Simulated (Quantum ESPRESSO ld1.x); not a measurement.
Task: Species: the mendelevium ion Md2+. Configuration: [Rn] 5f13 (the NIST ground configuration). Method: Dirac Kohn-Sham, revPBE, spin-unpolarised, spherical densities, point nucleus; open shells are shared between the two j in proportion to 2j + 1; computed with ld1.x of Quantum ESPRESSO 7.5.

Spin-orbit splittings of the eigenvalues, e(l+1/2) - e(l-1/2), with zeta = 2 splitting/(2l+1) and mean radii in bohr:

| shell | occ. | splitting (eV) | zeta (eV) | <r> j=l-1/2 | <r> j=l+1/2 |
|---|---|---|---|---|---|
| 2p | 6 | ? | ? | 0.03875 | 0.05031 |
| 3p | 6 | 1456 | 971.0 | 0.1188 | 0.1395 |
| 3d | 10 | 276.9 | 110.8 | 0.1196 | 0.1255 |
| 4p | 6 | 397.2 | 264.8 | 0.2712 | 0.3103 |
| 4d | 10 | 69.92 | 27.97 | 0.3037 | 0.3148 |
| 4f | 14 | 19.54 | 5.582 | 0.2971 | 0.3024 |
| 5p | 6 | 103.6 | 69.07 | 0.5726 | 0.6548 |
| 5d | 10 | 15.22 | 6.087 | 0.7144 | 0.7424 |
| 5f | 13 | 2.149 | 0.6140 | 1.060 | 1.101 |
| 6p | 6 | 15.67 | 10.45 | 1.371 | 1.653 |

Estimate the 2p splitting.

Result: 6170 eV (zeta = 4113 eV).

Run time: the run behind this needed 1.9 s on one thread (processor not recorded).
